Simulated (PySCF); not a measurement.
Isomers of C6H10O. Level of theory: TDDFT B3LYP/def2-SVPD, vertical, gas phase, core orbitals frozen in the response in PySCF 2.14.0, density-fitted response routines. Geometries: GFN2-xTB; one conformer of each isolated species. Triplets are in the Tamm–Dancoff approximation.

A. `C1C[C@H]2CC[C@@H]1O2`
B. `C(/C)=C\C=C/CO`
C. `OCC1CC=CC1`
D. `CC(C)(C)C=C=O`

Lowest singlet levels (six at most, fewer where fewer were computed) with oscillator strengths:

1. 3.59 eV (f 0.000); 5.80 eV (f 0.020); 6.69 eV (f 0.001); 6.88 eV (f 0.002); 6.93 eV (f 0.037); 7.20 eV (f 0.007); T1 3.23 eV
2. 6.30 eV (f 0.001); 6.61 eV (f 0.004); 6.74 eV (f 0.005); 6.91 eV (f 0.156); 7.11 eV (f 0.014); 7.22 eV (f 0.009); T1 4.44 eV
3. 5.28 eV (f 0.634); 5.85 eV (f 0.002); 5.94 eV (f 0.099); 6.11 eV (f 0.012); 6.16 eV (f 0.000); 6.65 eV (f 0.010); T1 3.08 eV
4. 6.73 eV (f 0.015); 7.52 eV (f 0.000); 7.56 eV (f 0.001); 7.72 eV (f 0.000); 7.80 eV (f 0.001); 8.11 eV (f 0.037); T1 6.64 eV

**Question.** Which spectrum belongs to which structure?

**Answer.** 1 = D, 2 = C, 3 = B, 4 = A.
- A: S1 at 6.73 eV, HOMO→LUMO (98%); Löwdin shares by element: HOMO oxygen 63%, carbon 17% or more (atoms not listed hold the other 20%); LUMO carbon 36% or more (atoms not listed hold the other 64%); HOMO -7.26 and LUMO 0.37 eV; point group C2v, 2 of its 6 listed states under f = 0.0005.
- B: S1 at 5.28 eV, HOMO→LUMO (92%); Löwdin shares by element: HOMO carbon 77% or more (atoms not listed hold the other 23%); LUMO carbon 74% or more (atoms not listed hold the other 26%); HOMO -6.23 and LUMO -1.01 eV.
- C: S1 at 6.30 eV, HOMO→LUMO (77%), HOMO→LUMO+2 (11%), HOMO→LUMO+1 (11%); Löwdin shares by element: HOMO carbon 79% or more (atoms not listed hold the other 21%); LUMO hydrogen 26% or more, oxygen 22%, carbon 9% or more (atoms not listed hold the other 43%); HOMO -6.77 and LUMO 0.28 eV.
- D: S1 at 3.59 eV, HOMO→LUMO (99%); Löwdin shares by element: HOMO carbon 64% or more, oxygen 23%; LUMO carbon 50% or more, oxygen 31%, hydrogen 7% or more; HOMO -6.47 and LUMO -1.18 eV; point group Cs, 1 of its 6 listed states under f = 0.0005.

Cost: 4 timed runs behind this (TDDFT B3LYP/def2-SVPD; inputs of 17 atoms) took 29 to 98 s of wall time each, on one thread of Arm Neoverse V2 (where recorded). Some hosts were shared, so the times are rough.
